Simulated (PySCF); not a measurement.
W(CO)6, C₆O₆W (singlet state).
Bonds: W1–C2, W1–C4, W1–C6, W1–C8, W1–C10, W1–C12, C2–O3, C4–O5, C6–O7, C8–O9, C10–O11, C12–O13.

The calculation used PBE0-D3(BJ)/def2-SVP geometry optimisation, gas phase, def2 core potentials past Kr in PySCF.

(1) How far are the bound atoms from W1?

(2) List the angles at W1.

(3) What is the shape at W1?

(4) What are the other bond lengths?

(5) Give some angles away from the centre.

(6) What are the rotational constants (commonest isotopes, rigid rotor)?

## Answers

(1) 6 atoms: C10 2.072 Å, C8 2.072 Å, C4 2.072 Å, C2 2.072 Å, C6 2.073 Å, C12 2.073 Å. The nearest atom not counted as bound is O11, at 3.21 Å (others tie with it).

(2) 
```tsv
angle	degrees	distance of the outer atoms (Å)
C10–W1–C12	180.0	4.14
C6–W1–C8	180.0	4.14
C2–W1–C4	179.9	4.14
C8–W1–C10	90.1	2.93
C6–W1–C12	90.1	2.93
C4–W1–C12	90.1	2.93
C4–W1–C6	90.0	2.93
C2–W1–C8	90.0	2.93
C2–W1–C10	90.0	2.93
C2–W1–C6	90.0	2.93
C2–W1–C12	90.0	2.93
C4–W1–C10	90.0	2.93
C4–W1–C8	89.9	2.93
C8–W1–C12	89.9	2.93
C6–W1–C10	89.8	2.93
```

(3) Octahedral: the three widest angles are 180.0°, 180.0° and 179.9°, the others run from 89.8° to 90.1°.

(4) C2–O3 and 5 like bonds 1.142 Å.

(5) W1–C2–O3 179.8°.

(6) A = 583.5, B = 582.9, C = 582.1 MHz: a spherical top.

Point group: Oh (every atom within 0.08 Å of its image). Charge 0, singlet. No frequency check.

The PBE0-D3(BJ)/def2-SVP geometry optimisation behind this (13 atoms in its input) took 1.9 min of wall time on 2 threads of AMD EPYC 7R43, with a peak memory of 1.2 GiB. The host was shared, so the time is rough.
